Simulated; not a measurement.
A set of 12 reactions (hydrogenolysis), with CCSD(T)/CBS values in kJ/mol:

```
                                                        reaction     ΔE
                  `C[Si](F)(Cl)C#N` + H₂ → `C#N` + `C[SiH](F)Cl`   16.3
                               `FC1OB1Cl` + H₂ → `ClB1CO1` + H–F  -91.6
                  `C[SiH](F)[GeH3]` + H₂ → `F[SiH2][GeH3]` + CH₄  -16.5
                                `CSB(O)CF` + H₂ → `OBCF` + CH₃SH   49.8
                    `[F][In]([F])[I]` + H₂ → `[F][InH][I]` + H–F   19.3
                 `C[N](C)[InH][OH]` + H₂ → `C[N](C)[InH2]` + H₂O   13.8
                               `C=C(O)CS` + H₂ → `C=C(C)O` + H₂S  -73.9
                    `B[Se][SiH2]Cl` + H₂ → `Cl[SiH2][SeH]` + BH₃   80.2
                               `B/C=N/CN` + H₂ → `B/C=N/C` + NH₃  -86.6
                 `C=[N][GeH2][NH2]` + H₂ → `[NH2][GeH3]` + `C=N`   -6.0
                   `C=N/C(F)=C/[SiH3]` + H₂ → `C=NC(=C)F` + SiH₄  -15.7
`[SiH3][CH2][AlH][S][SiH3]` + H₂ → `[AlH2][S][SiH3]` + `C[SiH3]`   -2.2
```

Gas-phase electronic energies from the program, PBE0-D4/def2-TZVP geometries. CCSD(T)/CBS adds triple-zeta CCSD(T) − MP2 to the extrapolated MP2 energy (def2 sets, frozen cores). This one scheme is used for every species. Double bonds are as drawn, so ΔE can hold a change between cis and trans. DFT in def2-TZVPP. Elements past krypton have def2 core potentials. For Ge, I, In, Se outer-core shells are correlated without core-valence functions, which leaves a few kJ/mol of doubt a bond. Scalar relativity is left out up to krypton. One conformer a species, not always the lowest.

**Question.** Give the mean, mean absolute and largest difference (level minus CCSD(T)/CBS, kJ/mol) for: r2SCAN-D4, ωB97X-V, ωB97M-V, B2PLYP, PBE, PBE0, HF/def2-TZVPP, MP2/def2-TZVPP, SCS-MP2/def2-TZVPP, CCSD/def2-TZVPP, CCSD(T)/def2-TZVPP, MP2/def2-QZVPP, SCS-MP2/def2-QZVPP, MP2/CBS(def2). (Estimate.)

**Answer.** The calculation gave: 
```json
{"level": "r2SCAN-D4", "mean": "4.5", "mean absolute": "4.7", "largest": "18.4"}
{"level": "ωB97X-V", "mean": "-1.2", "mean absolute": "4.9", "largest": "15.6"}
{"level": "ωB97M-V", "mean": "-0.8", "mean absolute": "3.6", "largest": "13.0"}
{"level": "B2PLYP", "mean": "-3.9", "mean absolute": "5.7", "largest": "-11.7"}
{"level": "PBE", "mean": "-0.6", "mean absolute": "5.0", "largest": "17.9"}
{"level": "PBE0", "mean": "-5.6", "mean absolute": "7.2", "largest": "-14.5"}
{"level": "HF/def2-TZVPP", "mean": "-22.3", "mean absolute": "22.5", "largest": "-39.4"}
{"level": "MP2/def2-TZVPP", "mean": "3.8", "mean absolute": "4.1", "largest": "8.7"}
{"level": "SCS-MP2/def2-TZVPP", "mean": "-1.3", "mean absolute": "2.4", "largest": "-5.8"}
{"level": "CCSD/def2-TZVPP", "mean": "-7.2", "mean absolute": "7.3", "largest": "-10.7"}
{"level": "CCSD(T)/def2-TZVPP", "mean": "-2.0", "mean absolute": "2.7", "largest": "-6.3"}
{"level": "MP2/def2-QZVPP", "mean": "4.9", "mean absolute": "5.4", "largest": "9.0"}
{"level": "SCS-MP2/def2-QZVPP", "mean": "-0.3", "mean absolute": "2.4", "largest": "-4.9"}
{"level": "MP2/CBS(def2)", "mean": "5.7", "mean absolute": "6.5", "largest": "9.5"}
```

The largest T1 diagnostic in the set is 0.017, for `C[N](C)[InH2]` (customary mark 0.02).

CCSD(T)/CBS is a level of theory with its own doubt, and the functionals carry their triple-zeta basis error, so these figures describe this set and don't rank the functionals.

Wall-clock times of runs on species here (2 to 14 atoms): PBE0-D4/def2-TZVPP single point (36 runs), 0.05 to 7.5 s each on 2 to 4 threads, plus one NVIDIA H100 GPU for one of the runs; B97M-V/def2-TZVPP single point (30 runs), 0.15 to 18 s each on 2 to 4 threads, plus one NVIDIA H100 GPU for one of the runs; wB97X-V/def2-TZVPP single point (36 runs), 0.15 to 17 s each on 2 to 4 threads, plus one NVIDIA H100 GPU for one of the runs; wB97M-V/def2-TZVPP single point (36 runs), 0.15 to 24 s each on 2 to 4 threads, plus one NVIDIA H100 GPU for one of the runs; MP2/def2-QZVPP single point (24 runs), 3.2 to 48 s each on 2 to 4 threads, plus one NVIDIA H100 GPU for 2 of the runs; PBE0-D4/def2-TZVP vibrational analysis (30 runs), 0.15 s to 5.4 min each on 2 to 4 threads, plus one NVIDIA H100 GPU for 2 of the runs. They ran on various AMD EPYC, Arm Neoverse and Intel Xeon processors (where recorded). Some hosts and some GPUs were shared, and the program was a development build.
